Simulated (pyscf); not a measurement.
## Concerted two-bond exchange: H₂C=CH–CH₂–CH=O → H₃C–CH=CH–CH=O

Gas phase, singlet surface, charge 0. Bonds broken: C3–H11, C4–H9. Bonds formed: C1–H9, C4–H11. Single points on ωB97X-D3(BJ)/def2-SVP structures (PySCF, gas phase).

Transition state (Å):

```xyz
11

C     -1.0383     0.5193     1.5551
C     -0.1179    -0.4865     1.3244
C      0.2074    -0.7353    -0.0184
C     -0.8499    -0.3646    -0.9533
O     -0.8366    -0.0371    -2.1401
H     -1.0528     1.4218     0.9423
H     -1.5786     0.5833     2.5073
H      0.2270    -1.1408     2.1331
H     -1.7206     0.0641    -0.1531
H      1.1133    -1.2405    -0.3677
H     -1.4245    -1.3260    -0.5562
```

One imaginary mode, 1025i cm⁻¹; descent along it reached the two sides named, the product as its Z isomer.

```json
[
 {"bond": "C3–H11", "change": "breaks", "reactant side (Å)": "1.105", "saddle": "1.817", "product side": "2.224"},
 {"bond": "C4–H9", "change": "breaks", "reactant side (Å)": "1.121", "saddle": "1.258", "product side": "2.8"},
 {"bond": "C1–H9", "change": "forms", "reactant side (Å)": "3.0", "saddle": "1.895", "product side": "1.096"},
 {"bond": "C4–H11", "change": "forms", "reactant side (Å)": "2.120", "saddle": "1.188", "product side": "1.118"}
]
```

Electronic energies relative to the reactant's lowest minimum found (kcal/mol). The product's energies, here and in the thermal table, are those of the E isomer, so the reaction energies and reverse barriers also include the change from Z to E, which this saddle does not bring about:

```csv
level,barrier,reaction energy,reverse barrier
ωB97X-D3(BJ)/def2-TZVP,83.4,-6.9,90.3
PBE/def2-TZVP,63.5,-8.8,72.3
r²SCAN/def2-TZVP,67.9,-9.0,77.0
B3LYP-D3(BJ)/def2-TZVP,74.7,-8.2,82.9
PBE0-D3(BJ)/def2-TZVP,73.0,-8.2,81.1
M06-2X/def2-TZVP,81.6,-7.1,88.7
ωB97M-D3(BJ)/def2-TZVP,81.1,-6.8,87.9
HF/def2-TZVP,106.2,-6.9,113.2
```

With ωB97M-D3(BJ)/def2-TZVP energies and thermal terms (ideal gas, 1 atm, RRHO with modes under 100 cm⁻¹ raised to 100, one conformer, R ln 2 for rigid chiral ones), in kcal/mol:

```tsv
T (K)	ΔH‡	ΔG‡	ΔH	ΔG
298	76.4	77.5	-6.6	-6.4
600	76.3	78.7	-6.7	-6.1
900	76.2	80.0	-6.7	-5.8
1200	76.1	81.2	-6.7	-5.6
```

The same reactant has a lower saddle, for a degenerate 1,3-shift of the CHO group from C3 to C1 that gives the same molecule back (barrier +64.8 kcal/mol at ωB97M-D3(BJ), against +81.1 kcal/mol here). This is the saddle that the search found; another between the same sides may lie lower.
